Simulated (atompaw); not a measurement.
Cutoff test, fermium, PAW (atompaw)

```json
{
 "Element": "fermium",
 "Generator": "atompaw 4.2.0.5",
 "Type": "PAW",
 "Functional": "PBEsol",
 "Relativity": "scalar-relativistic",
 "Frozen core": "[Xe] 4f14 5d10",
 "Valence charge": "22",
 "Reference configuration": "5f12 6s2 6p6 6d0 7s1 7p0 (charge +1)",
 "Partial waves": "6s (bound): rc 2.30 bohr; 7s (bound): rc 2.45 bohr; 6p (bound): rc 2.85 bohr; 7p (bound, empty): rc 3.00 bohr; 6d (bound, empty): rc 3.00 bohr; 6d channel at 1.3 Ry: rc 2.80 bohr; 5f (bound): rc 1.65 bohr; 5f channel at -0.1 Ry: rc 1.65 bohr",
 "Local potential": "troulliermartins scheme with l = 4 at 0 Ry, radius 2.95 bohr",
 "Core correction": "smooth core density matched at 3.00 bohr",
 "Augmentation charge": "sinc compensation charge, radius 2.40 bohr; PAW radius 3.00 bohr; waves and projectors: custom polynom2 7 10 vanderbiltortho"
}
```

The pseudo-atom Hamiltonian at the reference potential is diagonalised in spherical Bessel functions j_l(qr) that vanish at 20 bohr, with q² up to the cutoff. All-electron valence levels (Ry): 6s -4.9277, 7s -0.7025, 6p -2.3396, 7p -0.3721, 6d -0.4582, 5f -0.8698.

Problem. How do the lowest levels (Ry) of each channel move with the cutoff, and are there ghosts?

Solution.

```
cutoff (Ry)     s #1     s #2     s #3     p #1     p #2     d #1     f #1     f #2  Σ f·Δε (mRy)
          8  -4.9214  -0.6983  -0.2103  -2.3178  -0.3711  -0.4462  -0.0691   0.0245        9751.0
         18  -4.9276  -0.7020  -0.2107  -2.3372  -0.3720  -0.4567  -0.6236  -0.0674        2964.2
         35  -4.9277  -0.7024  -0.2109  -2.3394  -0.3721  -0.4580  -0.8530  -0.0678         198.5
         55  -4.9277  -0.7025  -0.2109  -2.3395  -0.3721  -0.4581  -0.8579  -0.0678         138.1
         90  -4.9277  -0.7025  -0.2109  -2.3396  -0.3721  -0.4582  -0.8609  -0.0678         102.1
        140  -4.9277  -0.7025  -0.2109  -2.3396  -0.3721  -0.4582  -0.8630  -0.0678          76.6
        230  -4.9277  -0.7025  -0.2109  -2.3396  -0.3721  -0.4582  -0.8680  -0.0678          16.8
        400  -4.9277  -0.7025  -0.2109  -2.3396  -0.3721  -0.4582  -0.8694  -0.0678           0.0
```

Result: no extra level below or beside the all-electron valence levels (s, p, d, f tested); 10 mRy is reached at 300 Ry and 1 mRy at over 300 Ry.

Cost: the atompaw run behind this needed 26 s of wall time on one thread (processor not recorded).
